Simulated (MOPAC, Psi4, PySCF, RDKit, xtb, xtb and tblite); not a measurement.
Relaxed torsion scan: SMILES C=Cc1ccc(O)s1 (C6H6OS). Scanned: dihedral C1–C2–C3–S8; all other coordinates were relaxed at GFN2-xTB. Points at φ and −φ are mirror images.

Geometry of the scan point at -80° (Å):
```
14

C     -2.6542     0.4965    -0.7202
C     -1.9316     0.0294     0.2836
C     -0.4689    -0.0125     0.2759
C      0.4126     0.8005     0.9103
C      1.7701     0.4471     0.7195
C      1.9124    -0.6599    -0.0534
O      3.0752    -1.2454    -0.4092
S      0.3714    -1.2893    -0.5696
H     -2.1946     0.8505    -1.6284
H     -3.7294     0.5284    -0.6797
H     -2.4083    -0.3163     1.1941
H      0.1025     1.6491     1.4937
H      2.6015     0.9841     1.1351
H      2.9115    -2.0164    -0.9634
```

Methods: GFN2-xTB (xtb and tblite); MMFF94 // GFN2-xTB (RDKit); B3LYP/def2-SVP // GFN2-xTB (Psi4); B3LYP-D3(BJ)/def2-SVP // GFN2-xTB (Psi4); PBE/def2-SVP // GFN2-xTB (Psi4); PBE-D3(BJ)/def2-SVP // GFN2-xTB (Psi4); UFF // GFN2-xTB (RDKit); PM3, restricted, heats of formation // GFN2-xTB (MOPAC); GFN1-xTB // GFN2-xTB (xtb); RKS-B3LYP/6-31G* = restricted B3LYP/6-31G*, spherical d, density fitting // GFN2-xTB (PySCF 2.14.0); RKS-B3LYP/3-21G = restricted B3LYP/3-21G // GFN2-xTB run with PySCF 2.14.0; RKS-M06-2X/6-31G* = restricted M06-2X/6-31G*, spherical d, density fitting // GFN2-xTB run with PySCF; RMP2/6-31G* = restricted MP2 (frozen core)/6-31G*, spherical d // GFN2-xTB in PySCF 2.14.0.

Least-squares fit of E(φ) = a0 + Σ (a_n cos nφ + b_n sin nφ), n = 1 to 4, to the 18 scan points, in kcal/mol above the lowest point of each profile (levels whose profile four harmonics don't fit are not listed):

| method | a0 | a1 | b1 | a2 | b2 | a3 | b3 | a4 | b4 | rms of fit |
|---|---|---|---|---|---|---|---|---|---|---|
| GFN2-xTB | 3.14 | -0.26 | 0.00 | -2.91 | 0.00 | -0.23 | 0.00 | 0.27 | 0.00 | 0.02 |
| MMFF94 | 2.83 | 0.95 | 0.00 | -2.07 | 0.00 | 0.13 | 0.00 | 0.33 | 0.00 | 0.02 |
| B3LYP/def2-SVP | 3.47 | -0.46 | 0.00 | -2.94 | 0.00 | -0.37 | 0.00 | 0.30 | 0.00 | 0.02 |
| B3LYP-D3(BJ)/def2-SVP | 3.61 | -0.53 | 0.00 | -3.01 | 0.00 | -0.39 | 0.00 | 0.32 | 0.00 | 0.02 |
| PBE/def2-SVP | 3.92 | -0.52 | 0.00 | -3.39 | 0.00 | -0.37 | 0.00 | 0.36 | 0.00 | 0.03 |
| PBE-D3(BJ)/def2-SVP | 3.98 | -0.54 | 0.00 | -3.42 | 0.00 | -0.38 | 0.00 | 0.38 | 0.00 | 0.03 |
| UFF | 3.35 | -0.13 | 0.00 | -3.81 | 0.00 | 0.02 | 0.00 | 0.68 | 0.00 | 0.09 |
| PM3 | 1.12 | 0.47 | 0.00 | -0.69 | 0.00 | 0.01 | 0.00 | -0.06 | 0.00 | 0.07 |
| GFN1-xTB | 3.01 | -0.22 | 0.00 | -2.84 | 0.00 | -0.20 | 0.00 | 0.25 | 0.00 | 0.02 |
| RKS-B3LYP/6-31G* | 3.18 | -0.47 | 0.00 | -2.63 | 0.00 | -0.39 | 0.00 | 0.30 | 0.00 | 0.02 |
| RKS-B3LYP/3-21G | 3.42 | -0.51 | 0.00 | -2.60 | 0.00 | -0.48 | 0.00 | 0.16 | 0.00 | 0.02 |
| RKS-M06-2X/6-31G* | 2.87 | -0.52 | 0.00 | -2.20 | 0.00 | -0.43 | 0.00 | 0.29 | 0.00 | 0.00 |
| RMP2/6-31G* | 2.31 | -0.57 | 0.00 | -1.70 | 0.00 | -0.37 | 0.00 | 0.31 | 0.00 | 0.01 |
